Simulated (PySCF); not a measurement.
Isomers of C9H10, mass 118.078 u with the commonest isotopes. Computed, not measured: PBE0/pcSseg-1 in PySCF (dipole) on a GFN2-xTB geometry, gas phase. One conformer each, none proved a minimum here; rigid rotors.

Question: Order these by rotational constant B, smallest first.
A. `[CH3:1][C:2]#[C:3][C@@H:4]1[CH:5]=[C:6]1[CH:7]1[CH2:8][CH2:9]1` with C5–C6–C7–C8 -34°
B. `[CH2:1]=[CH:2][c:3]1[cH:4][cH:5][cH:6][cH:7][c:8]1[CH3:9]` with C1–C2–C3–C4 34°
C. `[CH2:1]=[CH:2][CH2:3][c:4]1[cH:5][cH:6][cH:7][cH:8][cH:9]1` with C1–C2–C3–C4 -117°, C2–C3–C4–C5 81°
D. `[CH2:1]=[CH:2]/[CH:3]=[CH:4]/[C:5](=[CH2:6])[C:7]#[C:8][CH3:9]` with C1–C2–C3–C4 180°, C3–C4–C5–C6 180°
E. `[CH2:1]=[CH:2][CH:3]1[CH:4]=[CH:5][CH:6]=[CH:7][CH:8]=[CH:9]1` with C1–C2–C3–C4 56°, C2–C3–C4–C5 166°, C4–C5–C6–C7 34°, C6–C7–C8–C9 -34°, C2–C3–C9–C8 -166°
F. `[CH2:1]=[CH:2][CH2:3]/[CH:4]=[C:5]1/[CH:6]=[CH:7][C:8]1=[CH2:9]` with C1–C2–C3–C4 -115°, C2–C3–C4–C5 -114°
G. `[CH:1]#[C:2][CH2:3][C:4](=[CH2:5])[C@@H:6]1[CH2:7][C:8]1=[CH2:9]` with C2–C3–C4–C5 120°, C3–C4–C6–C7 -127°

Answer: A (726.4 MHz), F (851.6 MHz), D (890.8 MHz), C (1022 MHz), G (1046 MHz), E (1269 MHz), B (1564 MHz).

Question: Order these by dipole moment, smallest first.
A. `[CH2:1]=[CH:2][c:3]1[cH:4][cH:5][cH:6][cH:7][c:8]1[CH3:9]` with C1–C2–C3–C4 34°
B. `[CH:1]#[C:2][CH2:3][C:4](=[CH2:5])[C@@H:6]1[CH2:7][C:8]1=[CH2:9]` with C2–C3–C4–C5 120°, C3–C4–C6–C7 -127°
C. `[CH2:1]=[CH:2]/[CH:3]=[CH:4]/[C:5](=[CH2:6])[C:7]#[C:8][CH3:9]` with C1–C2–C3–C4 180°, C3–C4–C5–C6 180°
D. `[CH3:1][C:2]#[C:3][C@@H:4]1[CH:5]=[C:6]1[CH:7]1[CH2:8][CH2:9]1` with C5–C6–C7–C8 -34°
E. `[CH2:1]=[CH:2][CH2:3][c:4]1[cH:5][cH:6][cH:7][cH:8][cH:9]1` with C1–C2–C3–C4 -117°, C2–C3–C4–C5 81°

Answer: E (0.11 D), A (0.41 D), B (0.68 D), C (0.82 D), D (1.43 D).

Question: Order these by rotational constant A, smallest first.
A. `[CH2:1]=[CH:2][c:3]1[cH:4][cH:5][cH:6][cH:7][c:8]1[CH3:9]` with C1–C2–C3–C4 34°
B. `[CH2:1]=[CH:2][CH2:3][c:4]1[cH:5][cH:6][cH:7][cH:8][cH:9]1` with C1–C2–C3–C4 -117°, C2–C3–C4–C5 81°
C. `[CH2:1]=[CH:2]/[CH:3]=[CH:4]/[C:5](=[CH2:6])[C:7]#[C:8][CH3:9]` with C1–C2–C3–C4 180°, C3–C4–C5–C6 180°
D. `[CH2:1]=[CH:2][CH2:3]/[CH:4]=[C:5]1/[CH:6]=[CH:7][C:8]1=[CH2:9]` with C1–C2–C3–C4 -115°, C2–C3–C4–C5 -114°
E. `[CH:1]#[C:2][CH2:3][C:4](=[CH2:5])[C@@H:6]1[CH2:7][C:8]1=[CH2:9]` with C2–C3–C4–C5 120°, C3–C4–C6–C7 -127°
F. `[CH2:1]=[CH:2][CH:3]1[CH:4]=[CH:5][CH:6]=[CH:7][CH:8]=[CH:9]1` with C1–C2–C3–C4 56°, C2–C3–C4–C5 166°, C4–C5–C6–C7 34°, C6–C7–C8–C9 -34°, C2–C3–C9–C8 -166°

Answer: C (2072 MHz), A (2545 MHz), E (2672 MHz), F (3539 MHz), D (3869 MHz), B (3950 MHz).

```json
{"SMILES": "C#CCC(=C)[C@@H]1CC1=C", "point group": "C1", "Ia (u·Å²)": "189.13", "Ib (u·Å²)": "483.08", "Ic (u·Å²)": "544.26", "κ": "-0.87", "μa (D)": "0.26", "μb (D)": "0.35", "μc (D)": "0.52"}
{"SMILES": "C=CCc1ccccc1", "point group": "C1", "Ia (u·Å²)": "127.93", "Ib (u·Å²)": "494.66", "Ic (u·Å²)": "567.77", "κ": "-0.91", "μa (D)": "0.00", "μb (D)": "0.10", "μc (D)": "0.06"}
{"SMILES": "C=CC1C=CC=CC=C1", "point group": "–", "Ia (u·Å²)": "142.79", "Ib (u·Å²)": "398.24", "Ic (u·Å²)": "488.94", "κ": "-0.81", "μa (D)": "0.07", "μb (D)": "0.01", "μc (D)": "0.12"}
{"SMILES": "C=Cc1ccccc1C", "point group": "C1", "Ia (u·Å²)": "198.60", "Ib (u·Å²)": "323.18", "Ic (u·Å²)": "511.76", "κ": "-0.26", "μa (D)": "0.10", "μb (D)": "0.40", "μc (D)": "0.01"}
{"SMILES": "C=C/C=C/C(=C)C#CC", "point group": "–", "Ia (u·Å²)": "243.85", "Ib (u·Å²)": "567.32", "Ic (u·Å²)": "808.00", "κ": "-0.63", "μa (D)": "0.45", "μb (D)": "0.69", "μc (D)": "0.00"}
{"SMILES": "CC#C[C@@H]1C=C1C1CC1", "point group": "C1", "Ia (u·Å²)": "129.66", "Ib (u·Å²)": "695.70", "Ic (u·Å²)": "767.82", "κ": "-0.96", "μa (D)": "1.14", "μb (D)": "0.83", "μc (D)": "0.26"}
{"SMILES": "C=CC/C=C1/C=CC1=C", "point group": "C1", "Ia (u·Å²)": "130.62", "Ib (u·Å²)": "593.48", "Ic (u·Å²)": "686.28", "κ": "-0.93", "μa (D)": "0.39", "μb (D)": "0.33", "μc (D)": "0.00"}
```

Cost: 7 timed runs behind this (PBE0/pcSseg-1 NMR shielding; inputs of 19 atoms) took 44 s to 1.7 min of wall time each (median 56 s), on one thread of Arm Neoverse N1 or Intel Xeon at 2.5 GHz (where recorded). Some hosts were shared with other jobs, which can slow a run.
